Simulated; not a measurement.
The numbers below are computed, except where a source is named.
Species: W V. Configuration: [Xe] 4f14 5d2. Level of theory: Dirac Kohn-Sham, HCTH/407, spin-unpolarised, spherical densities, finite nucleus; open shells fill j = l - 1/2 first; Fermi nuclear charge, rms radius 5.3658 fm (a radial shooting solver on a logarithmic mesh with Libxc functionals).

Spin-orbit splittings of the eigenvalues, e(l+1/2) - e(l-1/2), with zeta = 2 splitting/(2l+1) and mean radii in bohr:

shell  occ.  splitting (eV)  zeta (eV)  <r> j=l-1/2  <r> j=l+1/2
2p        6            1353      901.7      0.06365      0.07160
3p        6           292.7      195.2       0.1905       0.2052
3d       10           63.80      25.52       0.1795       0.1840
4p        6           67.97      45.31       0.4542       0.4875
4d       10           12.56      5.023       0.5039       0.5153
4f       14           2.273     0.6495       0.5966       0.6057
5p        6           10.33      6.887        1.154        1.245
5d        2           1.109     0.4438        1.633        1.672

The run behind this took 0.25 s of wall time on one thread (processor not recorded).
